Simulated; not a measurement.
Stepwise reaction of `CCOB(F)F` with hydrogen chloride, as a gas-phase model of exchange steps in deposition or etching. ΔE in kJ/mol.

Computed with an electronic-structure code on PBE0-D4/def2-TZVP structures; ΔE is electronic, products minus reactants. CBS: MP2 limit from def2 TZ/QZ plus the TZ coupled-cluster correction, frozen cores. This one scheme is used for every species. Functionals use def2-TZVPP. B3LYP here is the variant with VWN-RPA as its local correlation; programs differ in this. One conformer a species, not always the lowest.

```csv
step,reaction,PBE-D4,B3LYP-D4,ωB97M-V,CCSD(T)/CBS
2,`CCOB(F)Cl` + HCl → `CCOB(Cl)Cl` + H–F,51.8,61.1,60.4,53.5
```

(1) Give the row of step 1, `CCOB(F)F` + HCl → `CCOB(F)Cl` + H–F. (Best estimate.)

(2) By hand: ΔE of the 2 steps together at CCSD(T)/CBS.

Answers

(1) Computed: 
| step | reaction | PBE-D4 | B3LYP-D4 | ωB97M-V | CCSD(T)/CBS |
| --- | --- | --- | --- | --- | --- |
| 1 | `CCOB(F)F` + HCl → `CCOB(F)Cl` + H–F | 49.3 | 59.6 | 58.3 | 54.1 |

(2) (54.1) + (53.5) = 107.6 kJ/mol, or 53.8 kJ/mol a step.

In ΔE the steps differ by no more than 0.6 kJ/mol. All are uphill at CCSD(T)/CBS. PBE-D4 differs from CCSD(T)/CBS by -4.8 to -1.7 kJ/mol a step. Isolated molecules leave out the surface, adducts and barriers. Largest T1 diagnostic: 0.012.

Wall times of runs on species here (2 to 11 atoms): PBE0-D4/def2-TZVPP single point (5 runs), 0.15 to 39 s each on 2 to 4 threads; CCSD(T)/def2-TZVPP single point (5 runs), 0.25 s to 6.7 min each on 2 to 4 threads, plus one NVIDIA H100 GPU for one of the runs. They ran on AMD EPYC 7B13 or Arm Neoverse N1 (where recorded). Some hosts and some GPUs were shared, so the times are rough. The program was a development build.
